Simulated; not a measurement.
Born–Oppenheimer molecular dynamics of C2H8Sn (11 atoms, charge 0, multiplicity 1). It starts at the highest image of a converged band. Of that band: Neighbouring images differ by up to 2.3 eV, so the band resolves the path poorly. A vibrational analysis at the climbing image gives one clearly imaginary mode, 1273i cm⁻¹: a first-order saddle point.

Method: RKS BHLYP-D4/def2-SVP.

```
ensemble                      : NVE (velocity Verlet)
time step                     : 0.5 fs
steps asked                   : 200
starting velocities drawn for : 300 K
seed                          : 7829
```

First frame:

```xyz
11
Properties=species:S:1:pos:R:3
Sn 0.276 0.227 -0.581
C 1.116 -0.181 1.727
H 0.161 -0.503 2.144
H 1.855 -0.977 1.805
H 1.462 0.738 2.197
H 1.820 0.173 0.142
H -0.699 1.503 0.017
C -0.835 -1.633 -0.547
H -1.534 -1.629 0.291
H -1.385 -1.761 -1.479
H -0.133 -2.461 -0.433
```

Task: How far do the bonds stretch over the last three quarters of this one trajectory? (Pairs bonded in most of those frames.)

Result: 
```
  bond  mean (Å)  spread (Å)  shortest  longest
Sn1–C2     2.276       0.203      1.95     2.54
Sn1–H6     1.775       0.068      1.69     1.94
Sn1–H7     1.747       0.070      1.63     1.86
Sn1–C8     2.179       0.052      2.09     2.26
 C2–H3     1.099       0.018      1.06     1.14
 C2–H4     1.096       0.027      1.05     1.14
 C2–H5     1.094       0.018      1.06     1.13
 C8–H9     1.100       0.018      1.07     1.14
C8–H10     1.097       0.011      1.08     1.12
C8–H11     1.095       0.012      1.07     1.12
```

Mean temperature of the second half: 1295 K. The conserved energy stayed within 0.19 meV per atom of its start (net change 0.025 meV per atom), so the integration is sound. The kinetic energy rose, since the run started high on the potential surface and went downhill. A run of 0.1 ps of so small a system gives no equilibrium averages. The orbitals stay closed-shell, which can raise the energy where a bond breaks towards radicals; this wasn't checked here.

The run took 14 min on 2 threads of Arm Neoverse N1, with other jobs on the host, peak memory 0.2 GiB.
